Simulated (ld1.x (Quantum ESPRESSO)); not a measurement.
# BLYP ultrasoft dataset for Ce (Z = 58), scalar-relativistic all-electron reference.

Ce, ultrasoft, made with ld1.x (Quantum ESPRESSO) 7.5 (BLYP, scalar-relativistic). Core [Kr] 4d10, reference 4f1 5s2 5p6 5d1 6s1.5 6p0.5. Waves: 5s (bound): rcut 2.40, rcutus 2.65 bohr; 6s (bound): rcut 2.40, rcutus 2.65 bohr; 5p (bound): rcut 3.00, rcutus 3.25 bohr; 6p (bound): rcut 3.00, rcutus 3.25 bohr; 5d (bound): rcut 3.00, rcutus 3.95 bohr; 5d channel at 0.15 Ry: rcut 3.00, rcutus 3.95 bohr; 4f (bound): rcut 1.55, rcutus 1.85 bohr; 4f channel at 0.4 Ry: rcut 1.55, rcutus 1.85 bohr. Local part: all-electron potential smoothed inside 3.15 bohr (lloc = -2). Core correction: a·sin(br)/r model core inside 1.30 bohr. Augmentation charge: PSQ, inside the norm-conserving radii.

Task: Estimate the cutoffs (Ry, on a coarse ladder) from which the occupation-weighted sum of valence levels, in a spherical-Bessel basis at the reference potential, stays within 10 and 1 mRy of its value at 400 Ry.

Result: 35 Ry and 45 Ry.

Task: What does a ghost test show?

Result: No extra level below or beside the all-electron valence levels (s, p, d, f tested).

Task: Is the overlap operator S = 1 + Σ q|β⟩⟨β| positive definite (Bessel basis up to 400 Ry)?

Result: Yes: its lowest eigenvalue is 0.08 (p channel).

Task: Which valence shell sets the plane-wave cutoff?

Result: 4f: its level needs 45 Ry to come within 1 mRy, against 15 Ry for 6s.

Its largest configuration-test error is -60 meV (4f1 5s2 5p6 5d0 6s2 6p0). 1 of 7 tests not solved or not reliable. Not counted: 4f1 5s2 5p6 5d0 6s0 6p0 (solver errors, printed error -620 eV).

The calculation behind this took 4.5 s of wall time on one thread (processor not recorded).
